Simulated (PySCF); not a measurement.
C2H6O2Se: core ionisation energies

Species: Se(OMe)2, C2H6O2Se.
Structure used (PBE0-D3(BJ)/def2-SVP), in Å, numbered top down from 1:
```xyz
11
C2H6O2Se angstrom
Se     0.0514    0.4204   -1.5568
O      1.1002    0.9288   -0.1965
C      2.0483   -0.0210    0.2433
H      1.5592   -0.9143    0.6664
H      2.6407    0.4678    1.0316
H      2.7234   -0.3387   -0.5700
O     -1.0603   -0.6973   -0.7061
C     -2.0400   -0.0903    0.1109
H     -1.5818    0.4730    0.9409
H     -2.6505   -0.9050    0.5290
H     -2.6924    0.5912   -0.4618
```

Computed, not measured: PySCF, delta-SCF UKS SCAN, pcX-2 on the ionised atom, pcseg-1 elsewhere, spin-free X2C. Vertical ΔSCF values, vacuum level as zero.

Problem. List the computed XPS lines with their assignment.

Solution. 
```tsv
atom(s)	environment	level	binding energy (eV)	count
O2/O7	oxygen bonded to C and Se	O 1s	538.30	2
C3/C8	carbon bonded to O and 3 H	C 1s	292.20	2
```

Problem. What is the longest wavelength that can ionise C 1s of C3/C8 vertically?

Solution. λ = hc/E = 12398.42 eV Å / 292.20 eV = 42.431 Å.

Atoms equivalent by their bonding share one computed value, that of the first of them. No level of selenium is listed. One conformer (not necessarily the lowest) at the PBE0-D3(BJ)/def2-SVP geometry, without solvent, vibrations or thermal averaging.

On Arm Neoverse V1, one thread, no GPU (shared host), this took 10 s wall and 0.44 GiB of memory at its peak.
